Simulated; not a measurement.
Gas-phase reaction in SMILES: C[SiH](Cl)O[SiH3] + H+ -> C[Si@H](Cl)[OH+][SiH3]
Geometries: B3LYP-D3(BJ)/def2-TZVP minima from the program, one conformer each, not searched for the lowest.
Geometry of the first species:
SMILES: Cl[SiH](O[SiH3])C
```xyz
12

Si     0.5899     0.0014    -0.7186
C      2.1473    -0.9930    -0.6185
Cl     0.8006     1.7248     0.4194
O     -0.6605    -0.8608    -0.1335
Si    -2.1093    -0.7867     0.6420
H      0.2816     0.4469    -2.0904
H      2.0455    -1.9118    -1.2002
H      2.9923    -0.4259    -1.0127
H      2.3654    -1.2619     0.4163
H     -2.9968     0.1920    -0.0260
H     -1.9090    -0.3891     2.0523
H     -2.7155    -2.1331     0.5817
```
Charge 0, spin multiplicity 1.

Property: proton affinity (electronic energy difference), positive where the reaction releases energy, in kcal/mol. Valence correlation only, unless marked. Spin-orbit coupling is left out. Non-relativistic. CBS(X,Y): correlation extrapolated as X^-3; Hartree-Fock from the larger set.

```json
[
 {"level": "HF/6-31G", "program": "unnamed code", "proton affinity (kcal/mol)": "199.4"},
 {"level": "PBE-D4/def2-TZVPD", "program": "unnamed code + dftd4", "proton affinity (kcal/mol)": "187.0"},
 {"level": "B3LYP/def2-TZVPD", "program": "unnamed code", "proton affinity (kcal/mol)": "186.1"},
 {"level": "BHLYP-D3(BJ)/def2-TZVPD", "program": "unnamed code + dftd3", "proton affinity (kcal/mol)": "187.0"}
]
```

Task: Predict the CCSD(T)/CBS(cc-pV(T+d)Z,cc-pV(Q+d)Z) result.

Result: 185.8 kcal/mol
